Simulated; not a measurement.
Results of a calculation; reference values are marked as such.
Species: Bk58+. Configuration: [Kr] 4d3 (the NIST ground configuration). Code: a radial shooting solver on a logarithmic mesh with Libxc functionals. Model: non-relativistic Kohn-Sham, PBE, spin-polarised, spherical densities, point nucleus; open shells are filled with parallel spins first (spin-orbit coupling, left out, can overturn this in heavy ions); relativity is left out, which matters for an element this heavy.

Radial electron density D(r) = 4 pi r^2 rho(r):

```
   r/bohr * D(r) (the largest magnitude, 179, reaches the edge; | marks zero)
 0.001921 |     *
 0.002165 |       *
 0.002442 |        *
 0.002753 |          *
 0.003104 |            *
   0.0035 |               *
 0.003946 |                 *
 0.004449 |                    *
 0.004976 |                       *
  0.00561 |                          *
 0.006326 |                             *
 0.007132 |                                *
 0.008042 |                                  *
 0.009067 |                                    *
  0.01022 |                                     *
  0.01153 |                                      *
    0.013 |                                      *
  0.01465 |                                     *
  0.01652 |                                    *
  0.01863 |                                   *
    0.021 |                                   *
  0.02349 |                                    *
  0.02649 |                                       *
  0.02986 |                                          *
  0.03367 |                                               *
  0.03796 |                                                   *
   0.0428 |                                                     *
  0.04826 |                                                      *
  0.05441 |                                                    *
  0.06135 |                                                 *
  0.06917 |                                              *
  0.07799 |                                            *
  0.08794 |                                             *
  0.09915 |                                               *
   0.1109 |                                                 *
    0.125 |                                                 *
    0.141 |                                            *
    0.159 |                                    *
   0.1792 |                           *
   0.2021 |                    *
   0.2278 |                 *
   0.2569 |                 *
   0.2896 |                 *
   0.3266 |              *
   0.3682 |          *
   0.4151 |     *
   0.4643 |  *
   0.5236 |*
   0.5903 *
   0.6656 *
   0.7504 *
   0.8461 *
    0.954 *
```

D(r) has 4 maxima, at r = 0.0117, 0.0467, 0.116, 0.272 bohr, and minima at 0.0197, 0.0799, 0.241 bohr, inside which lie 1.90, 11.36, 29.65 electrons.

Run time: the run behind this took 0.14 s on one thread (processor not recorded).
